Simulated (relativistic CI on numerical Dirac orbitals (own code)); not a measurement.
## Inner-shell lines of Fl CIX

Computed by Dirac-Coulomb-Breit CI, orbitals from a KLI potential per configuration, model QED (radiative potential, 1s self-energy scaled to tabulated hydrogen-like ionisation energies up to Z = 110 and extrapolated), unscaled Slater integrals (own radial code, finite nucleus).

CI space: 1s2 2s2 2p2, 1s 2s2 2p3, 1s 2s2 2p2 3p, 1s 2s 2p3 3p, 1s2 2s 2p3, 1s 2s 2p4. Levels of other configurations are missing.

The table holds the strongest lines. The upper levels have an inner-shell vacancy. Auger decay, open to those above the ionisation limit, is not computed, and radiative decays to configurations outside the model are missing too. Absolute energies can be off by a few tenths of a per cent, so close lines can change order. LS names give the leading component, which can be well under half, for lower levels too. Brackets number the levels in order of energy.

```
    λ (Å)                  Upper                  Lower   A (s⁻¹)  gA (s⁻¹)
0.0769373  1s 2s2 2p3 3P°_2 [16]   1s2 2s2 2p2 1D_2 [3]  5.41e+16  2.71e+17
0.0769345    1s 2s 2p4 5P_3 [22]   1s2 2s 2p3 5S°_2 [8]  5.89e+16  4.13e+17
0.0769337  1s 2s2 2p3 3P°_2 [16]   1s2 2s2 2p2 3P_1 [2]  5.39e+16  2.69e+17
0.0769014  1s 2s2 2p3 1P°_1 [17]   1s2 2s2 2p2 1D_2 [3]  9.10e+16  2.73e+17
0.0768615  1s 2s2 2p3 3D°_3 [18]   1s2 2s2 2p2 3P_2 [6]  7.19e+16  5.03e+17
0.0768556    1s 2s 2p4 3D_3 [34]  1s2 2s 2p3 3P°_2 [14]  7.13e+16  4.99e+17
0.0768413  1s 2s2 2p3 1D°_2 [19]   1s2 2s2 2p2 3P_2 [6]  7.05e+16  3.53e+17
 0.076821  1s 2s2 2p3 3S°_1 [20]   1s2 2s2 2p2 3P_2 [6]  7.31e+16  2.19e+17
0.0713948  1s 2s2 2p3 1P°_1 [17]   1s2 2s2 2p2 3P_0 [1]  1.02e+17  3.07e+17
0.0713714    1s 2s 2p4 1P_1 [27]   1s2 2s 2p3 1P°_1 [5]  1.29e+17  3.86e+17
0.0713545    1s 2s 2p4 3P_2 [24]   1s2 2s 2p3 3P°_2 [4]  1.17e+17  5.86e+17
0.0713249    1s 2s 2p4 3S_1 [25]   1s2 2s 2p3 3P°_2 [4]  6.38e+16  1.91e+17
0.0712771  1s 2s2 2p3 1D°_2 [19]   1s2 2s2 2p2 1D_2 [3]  8.03e+16  4.01e+17
0.0712567  1s 2s2 2p3 3S°_1 [20]   1s2 2s2 2p2 3P_1 [2]  1.28e+17  3.85e+17
0.0712456    1s 2s 2p4 3D_3 [34]   1s2 2s 2p3 3D°_3 [9]  6.92e+16  4.84e+17
0.0712287  1s 2s2 2p3 3P°_1 [21]   1s2 2s2 2p2 1D_2 [3]  6.44e+16  1.93e+17
0.0711509  1s 2s2 2p3 3D°_2 [23]   1s2 2s2 2p2 1D_2 [3]  6.07e+16  3.04e+17
0.0711479  1s 2s2 2p3 3D°_2 [23]   1s2 2s2 2p2 3P_1 [2]  3.76e+16  1.88e+17
0.0710672  1s 2s2 2p3 3P°_2 [35]   1s2 2s2 2p2 3P_2 [6]  7.76e+16  3.88e+17
0.0710364  1s 2s2 2p3 1P°_1 [37]   1s2 2s2 2p2 3P_2 [6]  1.28e+17  3.85e+17
```

The calculation behind this needed 0.94 s of wall time on one thread (processor not recorded).
